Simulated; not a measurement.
The numbers below are computed, except where a source is named.
All-electron atom: Mg in [He] 2s2 2p4 3s2 4f2 (not the ground configuration).

Level of theory: non-relativistic Kohn-Sham, Tao-Mo meta-GGA, spin-polarised, spherical densities, point nucleus; open shells are filled with parallel spins first; meta-GGA in the generalised Kohn-Sham scheme (a radial shooting solver on a logarithmic mesh with Libxc functionals).

Energy parts (hartree):
part                      energy
total                 -195.04582
kinetic                194.79060
electron-nucleus      -452.57757
Hartree                 77.59181
exchange-correlation   -14.85066

Orbitals (lengths in bohr, moments of r in powers of bohr; <r^-3> diverges for s and p1/2; r(90%) holds 90 % of the orbital's charge):
orbital	occ.	eigenvalue (hartree)	<r^-3>	r(90%)
1s up	1	-48.72798	-	0.233
1s down	1	-48.62007	-	0.233
2s up	1	-4.75185	-	1.01
2s down	1	-4.51506	-	1.03
2p up	3	-3.54751	30.80	1.01
2p down	1	-3.29497	29.87	1.04
3s up	1	-0.75180	-	3.13
3s down	1	-0.73572	-	3.17
4f up	2	-0.02633	0.002393	14.9

The highest occupied level is 4f up at -0.716 eV. The density falls to 0.001 e/bohr^3 at r = 3.69 bohr. The electron density at the nucleus is 1112 e/bohr^3. Summed over all electrons, <r^2> = 245.4 bohr^2, which gives a Langevin (diamagnetic) susceptibility term of -194 x 10^-6 cm^3/mol. Virial ratio -V/T = 2.00131. Spin moment in Bohr magnetons: 4. The spin density at the nucleus is 0.413 e/bohr^3 (1s -1.149, 2s 1.377, 3s 0.184), a Fermi contact field of 21.7 T.

Time and hardware: the calculation behind this took 0.12 s (wall time) on one thread (processor not recorded).
